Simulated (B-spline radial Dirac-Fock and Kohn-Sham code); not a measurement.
Level of theory: Dirac-Fock energy differences between relaxed states, corrected for Breit and QED terms; a B-spline atomic structure program. Free neutral atoms.

Question: Order these X-ray lines by photon energy, lowest first.
A. Au Lβ5
B. Ir Lβ7
C. Hg Lγ1
D. Tb Lγ4
E. Zn Kα2
F. Rn Lβ3

Answer: E (8614.7 eV), D (8688.2 eV), B (11115.6 eV), A (11916.6 eV), C (13827.7 eV), F (14518.2 eV).

Values without a named source are computed, but for edge energies of neutral atoms, which are taken from tables.
